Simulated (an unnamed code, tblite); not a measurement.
Two members of one family (Series CuX(C2H4)), computed with the unnamed code in the gas phase. The two geometries come from different levels. A negative affinity means that the extra electron isn't bound at that geometry and level; within about 0.2 eV of zero the sign isn't settled. Binding counts from free atoms in the multiplicity of their measured ground term, without zero-point energy. Singlets are spin-restricted. Names give formal oxidation states. A dash marks a value that wasn't run or was left out as unsound. The structures are stationary points that may keep the symmetry of their start. Remarks come from the PBE and PBE0 runs and from stability tests at other levels; not every state was tested. A HOMO above zero means that the electron is unbound at that level and held by the basis, or that self-interaction error raises the level; the energy of removing that electron tells which.

First: Cu(C2H4)Me (singlet, charge 0, PBE-D4/def2-SVP geometry).

| atom | x (Å) | y (Å) | z (Å) |
| --- | --- | --- | --- |
| Cu1 | 0.097 | 0.228 | 0.162 |
| C2 | -0.920 | -0.791 | -1.350 |
| C3 | -0.245 | -1.694 | -0.553 |
| H4 | -1.985 | -0.558 | -1.181 |
| H5 | -0.481 | -0.414 | -2.289 |
| H6 | 0.754 | -2.070 | -0.831 |
| H7 | -0.750 | -2.214 | 0.279 |
| C8 | 0.779 | 1.646 | 1.268 |
| H9 | 1.887 | 1.723 | 1.220 |
| H10 | 0.494 | 1.518 | 2.335 |
| H11 | 0.370 | 2.626 | 0.938 |

| level | HOMO (eV) | LUMO (eV) | gap (eV) | vertical EA (eV) | binding per atom (eV) |
| --- | --- | --- | --- | --- | --- |
| PBE-D4/def2-SVP | -4.82 | -2.37 | 2.45 | – | 3.89 |
| PBE-D4/def2-TZVPD | -5.04 | -2.59 | 2.45 | -0.12 | 3.83 |
| r2SCAN-D4/def2-TZVP | -5.09 | -2.40 | 2.70 | – | 3.78 |
| PBE0-D4/def2-SVP | -5.85 | -1.46 | 4.39 | – | 3.80 |
| PBE0-D4/def2-TZVPD | -6.03 | -1.68 | 4.35 | -0.13 | 3.74 |

Metal–donor distances: 3 × C 1.92 to 2.09 Å. Remarks: HOMO above zero (-1 doublet).

Second: Cu(C2H4)(vinyl) (singlet, charge 0, r2SCAN-D4/def2-SVP geometry).

```
atom    x (Å)    y (Å)    z (Å)
 Cu1  -0.2739   0.1460   0.0050
  C2  -0.9410  -0.1161   1.9271
  C3  -0.2779   1.0835   1.8293
  H4  -2.0328  -0.1725   1.8400
  H5  -0.4334  -1.0217   2.2796
  H6   0.7805   1.1736   2.1017
  H7  -0.8192   2.0229   1.6630
  C8   0.0759  -0.1998  -1.8242
  C9   1.1878  -0.8222  -2.2691
 H10  -0.6258   0.1004  -2.6240
 H11   1.9778  -1.1792  -1.5915
 H12   1.3819  -1.0150  -3.3367
```

Problem. Estimate the same table for the second.

Solution. 
| level | HOMO (eV) | LUMO (eV) | gap (eV) | vertical EA (eV) | binding per atom (eV) |
| --- | --- | --- | --- | --- | --- |
| PBE-D4/def2-SVP | -4.94 | -2.49 | 2.45 | – | 4.14 |
| PBE-D4/def2-TZVPD | -5.16 | -2.69 | 2.46 | 0.14 | 4.08 |
| r2SCAN-D4/def2-TZVP | -5.24 | -2.52 | 2.72 | – | 4.00 |
| PBE0-D4/def2-SVP | -6.05 | -1.61 | 4.44 | – | 4.04 |
| PBE0-D4/def2-TZVPD | -6.24 | -1.81 | 4.42 | 0.09 | 3.98 |

Metal–donor distances: 3 × C 1.89 to 2.05 Å. The relaxed triplet lies at 2.44 eV (r2SCAN-D4/def2-TZVP) to 3.31 eV (PBE-QIDH/def2-TZVP) from the singlet. Remarks: HOMO above zero (-1 doublet).

Run times: 43 timed runs behind this (inputs of 11 to 12 atoms) took up to 38 s of wall time each (median 5.5 s), on 1 to 4 threads of AMD EPYC 7R13 or Arm Neoverse V1. Among them: PBE-D4/def2-SVP single point in the unnamed code (2 runs, 11 to 12 atoms), 1.7 to 2 s each on 2 to 4 threads; PBE-D4/def2-TZVPD single point in the unnamed code (4 runs, 11 to 12 atoms), 3.7 to 7.5 s each on 2 to 4 threads; PBE-D4/def2-TZVP single point in the unnamed code (3 runs, 12 atoms), 2.7 to 6 s each on 2 threads; PBE0-D4/def2-TZVP single point in the unnamed code (4 runs, 11 to 12 atoms), 4.3 to 16 s each on 2 to 4 threads; r2SCAN-D4/def2-TZVP single point in the unnamed code (6 runs, 11 to 12 atoms), 4.8 to 14 s each on 2 to 4 threads; r2SCAN-D4/def2-SVP relaxation in the unnamed code (12 atoms), 38 s on 2 threads. This isn't a like-for-like benchmark. The hosts were shared, and the unnamed code was a development build.
